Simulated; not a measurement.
Reactions of CH7FO2Si2, SMILES `C[SiH](O)[SiH](O)F`.

Computed with an electronic-structure code on PBE0-D4/def2-TZVP structures; ΔE is electronic, products minus reactants. CCSD(T)/CBS adds triple-zeta CCSD(T) − MP2 to the extrapolated MP2 energy (def2 sets, frozen cores). This one scheme is used for every species. def2 core potentials past Kr. For Te outer-core shells are correlated without core-valence functions, which leaves a few kJ/mol of doubt a bond. One conformer a species, not always the lowest.

(1) Order these by ΔE at CCSD(T)/CBS, lowest first. (Estimate.)
A. `C[Si@H](O)[Si@H](O)F` + `CCCC(C)CC` → `O[SiH2][SiH](O)F` + `CCCCC(C)CC`
B. `C[Si@H](O)[Si@H](O)F` + `BO[Si](C)(O)O` → `C[SiH](O)O[Si](C)(O)O` + `B[SiH](O)F`
C. `C[Si@H](O)[Si@H](O)F` + `[SiH3]C[SiH2]Cl` → `C[SiH](O)[SiH2]O` + `FC([SiH3])[SiH2]Cl`
D. `C[Si@H](O)[Si@H](O)F` + `O[Si](O)(O)S` → `O[SiH](F)[Si](O)(O)O` + `C[SiH](O)S`
E. `C[Si@H](O)[Si@H](O)F` + H₂S → `O[SiH](F)S` + `C[SiH2]O`
F. `C[Si@H](O)[Si@H](O)F` + `B[TeH]` → `B[Te]C` + `O[SiH2][SiH](O)F`
G. `C[Si@H](O)[Si@H](O)F` + `COB(F)S` → `O[Si@H](F)[Si@H](O)F` + `COB(C)S`
H. `C[Si@H](O)[Si@H](O)F` + `C=CN=C` → `C=N[SiH](O)F` + `C=C[SiH](C)O`

Largest T1 diagnostic: 0.015, for `B[TeH]`.

Results:

(1) H (-1.10 eV), E (-0.86 eV), G (-0.17 eV), D (-0.07 eV), B (+0.16 eV), F (+0.36 eV), A (+0.51 eV), C (+3.03 eV).

Wall times of runs on species here: PBE0-D4/def2-TZVP vibrational analysis (16 runs), 2.9 s to 5.1 min each. They ran on 2 to 4 threads of various AMD EPYC, Arm Neoverse and Intel Xeon processors (where recorded), plus one NVIDIA H100 GPU for one of the runs. Some shared hosts and GPUs; development build.
